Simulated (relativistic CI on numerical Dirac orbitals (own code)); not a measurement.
**Al4+ to Ac4+: a trend down a group**

Calculated at this level of theory: Dirac-Coulomb-Breit CI, orbitals from a KLI potential per configuration, QED by a radiative potential, unscaled Slater integrals (own radial code, finite nucleus).

Each species is treated in one configuration, given outside its closed core. Radial values are for the open shell of highest l, unscaled and averaged over j; ζ includes the Breit term. Labels give the leading LS character, summed over repeated terms.

```
 Ion  Configuration  Its lowest level  LS weight (%)    g_J  g√(J(J+1))  Next level  E (cm⁻¹)  ⟨r⟩ (bohr)  ⟨r²⟩ (bohr²)
Al4+            2p⁵            ²P°3/2            100  1.333        2.58      ²P°1/2    3413.2      0.5642        0.3965
Sc4+            3p⁵            ²P°3/2            100  1.334        2.58      ²P°1/2    4378.5       1.094         1.389
La4+            5p⁵            ²P°3/2            100  1.334        2.58      ²P°1/2     22126       1.719         3.316
Ac4+            6p⁵            ²P°3/2            100  1.334        2.58      ²P°1/2     60680       1.877         3.937
```

Cost: 4 timed runs behind this needed 0.07 to 0.2 s of wall time each, on one thread (processor not recorded).
